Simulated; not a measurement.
C₄H₁₆Si₆, a cluster cut from zinc blende SiC (hydrogen-capped). Charge 0, multiplicity 1. Geometry PBE-D4/def2-SVP, basis def2-TZVP.

```
run  HOMO (eV)  LUMO (eV)
  A      -7.31      -0.79
  B      -8.22      -0.28
  C      -6.93      -0.86
  D      -7.51      -1.00
  E      -7.04      -1.09
```

**Question.** The runs used B97M-V, BLYP, PBE, PBE0, r2SCAN. Estimate which is which.

**Answer.** A r2SCAN (0 % exact exchange); B PBE0 (25 % exact exchange); C BLYP (0 % exact exchange); D B97M-V (0 % exact exchange); E PBE (0 % exact exchange). Exact exchange lowers occupied and raises empty levels; among semilocal functionals meta-GGAs tend to open the gap a little, and such runs are hard to tell apart. The gap grows from 5.95 eV (PBE) to 7.95 eV (PBE0).

Time and hardware: 5 timed runs behind this (inputs of 26 atoms) took 23 to 76 s of wall time each (median 36 s), on 4 threads of Arm Neoverse V1. The hosts were shared, so the times are rough. The program was a development build.
